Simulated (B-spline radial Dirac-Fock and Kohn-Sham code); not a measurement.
Form factor and incoherent scattering function of Cm¹³⁺

System: curium as Cm¹³⁺, 1s2 2s2 2p6 3s2 3p6 3d10 4s2 4p6 4d10 4f14 5s2 5p6 5d10 5f1 6s2 6p2.

Input file task.json (cfg lists n, l and occupation; rrms is the nuclear radius in fm):

```json
{"items": [{
  "Z": 96,
  "q": 13,
  "cfg": [[1, 0, 2], [2, 0, 2], [2, 1, 6], [3, 0, 2], [3, 1, 6], [3, 2, 10], [4, 0, 2], [4, 1, 6], [4, 2, 10], [4, 3, 14], [5, 0, 2], [5, 1, 6], [5, 2, 10], [5, 3, 1], [6, 0, 2], [6, 1, 2]],
  "A": 247,
  "rrms": 5.8153,
  "do": ["scatter"],
  "s": [0.0, 0.04, 0.05, 0.07, 0.08, 0.1, 0.13, 0.16, 0.2, 0.25, 0.31, 0.39, 0.49, 0.61, 0.76, 0.95, 1.19, 1.48, 1.84, 2.3, 2.87, 3.58, 4.47],
  "pz": [0, 0.1, 0.2, 0.3, 0.4, 0.5, 0.6, 0.8, 1.0, 1.2, 1.4, 1.6, 1.8, 2.0, 2.5, 3.0, 4.0, 5.0, 7.0, 10.0, 15.0, 20.0, 30.0, 40.0, 60.0, 100.0],
  "hv_scatter": [1000, 8047.8, 10000, 17479.3, 20000, 50000, 100000, 1000000]
}]}
```

Command: `python xray_run.py task.json out`

Model: Dirac-Fock densities. Program: a radial finite-basis atomic code. f₀ is the Fourier transform of the spherical electron density, S the Waller-Hartree incoherent function, and s = sin θ/λ.

| s (Å⁻¹) | f₀ | S |
| --- | --- | --- |
| 0 | 83.000 | 0.000 |
| 0.04 | 82.729 | 0.261 |
| 0.05 | 82.577 | 0.406 |
| 0.07 | 82.176 | 0.784 |
| 0.08 | 81.928 | 1.015 |
| 0.1 | 81.342 | 1.552 |
| 0.13 | 80.249 | 2.520 |
| 0.16 | 78.928 | 3.638 |
| 0.2 | 76.870 | 5.273 |
| 0.25 | 73.940 | 7.412 |
| 0.31 | 70.120 | 9.943 |
| 0.39 | 64.905 | 13.114 |
| 0.49 | 58.726 | 16.767 |
| 0.61 | 52.230 | 20.868 |
| 0.76 | 45.547 | 25.667 |
| 0.95 | 38.896 | 31.194 |
| 1.19 | 32.472 | 37.144 |
| 1.48 | 26.477 | 42.673 |
| 1.84 | 20.864 | 48.015 |
| 2.3 | 16.320 | 53.747 |
| 2.87 | 13.377 | 59.627 |
| 3.58 | 10.923 | 64.938 |
| 4.47 | 8.203 | 69.212 |

f₀ starts at the number of electrons, 83, and has fallen to half at s ≈ 0.88 Å⁻¹. The sum of ⟨r²⟩ over the electrons is 23.12 bohr².

Values without a named source are computed, but for edge energies of neutral atoms, which are taken from tables.
